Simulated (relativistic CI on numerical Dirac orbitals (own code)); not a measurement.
# Lv³⁵⁺: q coefficients and field-shift factors

These numbers are calculated, not measured: Dirac-Coulomb-Breit CI, orbitals from a KLI potential per configuration, derivatives by finite differences, unscaled Slater integrals, QED left out (own radial code, finite nucleus).

Configurations in the expansion (outside the closed core [Xe] 4f14): 5d10 5f 6s2, 5d10 5f2 6s, 5d10 5f 6s 6p, 5d9 5f2 6s2, 5d10 6s2 6p. Double excitations out of closed p, d and f shells are left out; levels of such configurations are missing from the list, as are those of other unlisted configurations, and high levels can miss mixing partners.

With x = (α/α₀)² − 1 an excitation energy changes as ω = ω₀ + qx; K = 2q/ω₀ is the relative enhancement. Terms are leading LS components, so labels can repeat. The field-shift factor is F = δν/δ⟨r²⟩ for the transition from the lowest level.

Lowest level 5d10 5f2 6s 4H_7/2.

```csv
Level,ω₀ (cm⁻¹),q (cm⁻¹),K,F (GHz/fm²)
5d10 5f2 6s 4H_9/2,10983,9781,1.78,-80.3
5d10 5f2 6s 4F_3/2,21123,1780,0.169,1.2
5d10 5f2 6s 4F_5/2,29291,7967,0.544,-58.4
5d10 5f2 6s 4P_1/2,79628,8429,0.212,-14.1
5d10 5f2 6s 4H_11/2,92213,78710,1.71,59.5
5d10 5f2 6s 4H_9/2,95292,77790,1.63,44.6
5d10 5f2 6s 4F_7/2,99054,74050,1.5,86.9
5d10 5f2 6s 2H_9/2,107939,88030,1.63,-34.2
5d10 5f2 6s 4F_5/2,109691,81230,1.48,9.36
5d10 5f2 6s 2F_7/2,113953,88320,1.55,-35.8
5d10 5f2 6s 2I_13/2,128944,85770,1.33,64.6
5d10 5f2 6s 4P_5/2,133249,82890,1.24,10.9
5d10 5f2 6s 4P_3/2,133798,75020,1.12,74.5
```

At this charge transitions that keep the count of f electrons are usually good to a few per cent. Terms inside the open d or f shell come out 10 to 20 % too wide with unscaled integrals. Levels that differ in their count of f electrons can be misplaced by several ten thousand cm⁻¹, since the correlation energy of f electrons is missing or only estimated; rates across such gaps can be off by orders of magnitude.
